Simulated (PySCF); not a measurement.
A PySCF script (with the pyscf-properties extension) for the NMR shieldings of CH$_{10}$AsBOSi, on a GFN2-xTB geometry:

```python
import basis_set_exchange as bse
import numpy as np
from pyscf import gto, dft
from pyscf.prop import nmr

atoms = """
C    -2.814634    0.012333   -0.114519
Si   -1.025060    0.418083    0.364056
O    -0.087902   -0.618776   -0.452287
B     0.759967   -1.617178   -0.548012
As    3.068885    0.387379   -0.407064
H    -3.497447    0.737892    0.315922
H    -2.953532    0.029553   -1.192512
H    -3.115381   -0.971233    0.237761
H    -0.836239    0.305701    1.819102
H    -0.585204    1.729609   -0.124743
H     1.081179   -1.982881   -1.622591
H     1.169835   -2.154200    0.423137
H     2.436090    0.956505    0.820525
H     4.134806    1.453273   -0.308496
H     2.260223    1.321928   -1.243503
"""
names = dict.fromkeys(["C", "Si", "O", "B", "As", "H"], "pcSseg-1")
basis = {el: gto.basis.parse(bse.get_basis(n, elements=[el], fmt="nwchem")) for el, n in names.items()}
mol = gto.M(atom=atoms, basis=basis, charge=0, verbose=0)
mf = dft.RKS(mol, xc="PBE0")
mf.grids.level = 2
mf.grids.alignment = dft.numint.BLKSIZE   # the property module wants whole blocks of grid points
mf.conv_tol = 1e-9
mf.kernel()

calc = nmr.RKS(mf)   # GIAO
C = mf.mo_coeff
Co = C[:, mf.mo_occ > 0]
resp = mf.gen_response(singlet=True, hermi=2)
def vind(x):   # induced exchange potential for any number of trial vectors
    d = np.einsum("pi,xij,qj->xpq", C, 2 * x.reshape(-1, C.shape[1], Co.shape[1]), Co, optimize=True)
    return np.einsum("xpq,pi,qj->xij", resp(d - d.transpose(0, 2, 1)), C, Co, optimize=True).ravel()
mo1, _ = nmr.rhf.solve_mo1(calc, with_cphf=vind)
sigma = calc.kernel(mo1)
for i, s in enumerate(sigma):   # ppm
    w = np.linalg.eigvalsh((s + s.T) / 2)
    print("%2d %-2s iso %8.1f  s11 %8.1f  s22 %8.1f  s33 %8.1f" % (i, mol.atom_pure_symbol(i), w.mean(), *w))
```

Q: Give the expected output.

A: 
```
 0 C  iso    187.0  s11    174.0  s22    190.6  s33    196.3
 1 Si iso    371.1  s11    326.0  s22    368.0  s33    419.3
 2 O  iso    143.7  s11    -32.8  s22     72.0  s33    391.9
 3 B  iso     58.3  s11     17.7  s22     47.7  s33    109.5
 4 As iso   1963.4  s11   1867.6  s22   1994.8  s33   2027.8
 5 H  iso     31.8  s11     27.9  s22     28.2  s33     39.4
 6 H  iso     31.0  s11     26.8  s22     28.8  s33     37.4
 7 H  iso     31.2  s11     27.2  s22     28.7  s33     37.6
 8 H  iso     26.3  s11     22.8  s22     25.8  s33     30.3
 9 H  iso     26.4  s11     22.3  s22     27.1  s33     29.9
10 H  iso     26.2  s11     24.4  s22     25.9  s33     28.5
11 H  iso     26.2  s11     23.8  s22     26.1  s33     28.7
12 H  iso     29.9  s11     22.2  s22     25.8  s33     41.7
13 H  iso     29.2  s11     22.3  s22     22.8  s33     42.7
14 H  iso     29.7  s11     22.0  s22     25.7  s33     41.5
```

These numbers come from an equivalent density-fitted implementation of the same equations, which agrees with the script to about 0.01 ppm for H and up to a few tenths of a ppm for heavy atoms, so last digits may differ.

Relativistic effects, spin–orbit coupling among them, are left out; they matter for As and for the light atoms bonded to it.

Size and cost of the density-fitted run: 166 basis functions, 23 s wall time on 1 thread of an AMD EPYC 7R13, shared host; peak memory 0.76 GiB.
